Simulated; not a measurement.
Initial-state core-level shifts of neutral bohrium when its valence configuration changes from [Rn] 5f14 6d5 7s2. Calculated with a radial shooting solver on a logarithmic mesh with Libxc functionals: scalar-relativistic Kohn-Sham, SCAN, spin-unpolarised, spherical densities, finite nucleus; meta-GGA in the generalised Kohn-Sham scheme; Fermi nuclear charge, rms radius 5.97 fm (estimated from 0.836 A^(1/3) + 0.57 fm). Shifts are changes of the shell-averaged eigenvalues in eV (positive: less bound); the change of the density at the nucleus, which sets a Mossbauer isomer shift, is in e/bohr^3, on a base of 2.566e+07.

valence,3d,4d,5s,5p,density at nucleus
5f14 6d5 7s1 7p1,-2.257,-2.265,-2.285,-2.280,-830
5f13 6d6 7s2,-8.275,-8.037,-7.604,-7.219,+502
5f14 6d4 7s2 7p1,-3.755,-3.745,-3.726,-3.726,+216
5f14 6d5.5 7s1.5,+0.678,+0.671,+0.655,+0.657,-467
5f14 6d5 7p2,-4.244,-4.261,-4.302,-4.291,-1786
5f14 6d6 7s1,+1.287,+1.275,+1.245,+1.248,-925
5f12 6d7 7s2,-16.806,-16.280,-15.337,-14.538,+1019
5f13.5 6d5 7s2 7p0.5,-6.015,-5.897,-5.682,-5.493,+373
5f13.5 6d5.5 7s2,-4.101,-3.988,-3.782,-3.593,+251

Time and hardware: 10 timed runs behind this took 0.17 to 0.18 s of wall time each (median 0.17 s), on one thread (processor not recorded).
